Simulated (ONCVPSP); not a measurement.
## PBE ONCV dataset for Es, scalar-relativistic all-electron reference.

```json
{"Element": "Es (Z = 99)", "Generator": "ONCVPSP 4.0.1", "Type": "optimised norm-conserving Vanderbilt (ONCV)", "Functional": "PBE", "Relativity": "scalar-relativistic", "Frozen core": "[Xe] 4f14 5d10", "Valence charge": "21", "Reference configuration": "5f11 6s2 6p6 6d0.5 7s1.5", "Partial waves": "6s+7s: rc 2.05 bohr, ncon 4, nbas 9, qcut 4.5 1/bohr, 2 projectors; 6p: rc 2.05 bohr, ncon 4, nbas 7, qcut 8.5 1/bohr, 2 projectors, debl 3.3 Ha; 6d: rc 4.00 bohr, ncon 4, nbas 9, qcut 3.8 1/bohr, 2 projectors, debl 0.7 Ha; 5f: rc 1.00 bohr, ncon 3, nbas 6, qcut 11.2 1/bohr, local", "Local potential": "the f channel", "Core correction": "Teter function, fcfact 1.75, rcfact 1.6"}
```

Q: Does the generator finish with these settings?

A: Yes, a potential is produced and its reference levels are reproduced.

Q: Estimate the cutoffs (Ha) at which the residual kinetic energy of the hardest occupied pseudo-wave falls to 1 and 0.1 mHa per electron.

A: 132 Ha and 218 Ha.

Q: What does a ghost test show?

A: Ghosts flagged at negative energy: s at -266.4 eV, p at -92.8 eV, d at -50.5 eV; no localised positive-energy state flagged. A true bound ghost makes a file unfit for plane-wave use.

Q: Which valence shell sets the plane-wave cutoff?

A: 5f: 132 Ha for 1 mHa per electron, against 21 Ha for 6p.

Its largest configuration-test error is +2.1 meV (5f11 6s2 6p6 6d0 7s2). 3 of 4 tests not solved or not reliable.

Time and hardware: the ONCVPSP run behind this took 6 s of wall time on one thread (processor not recorded).
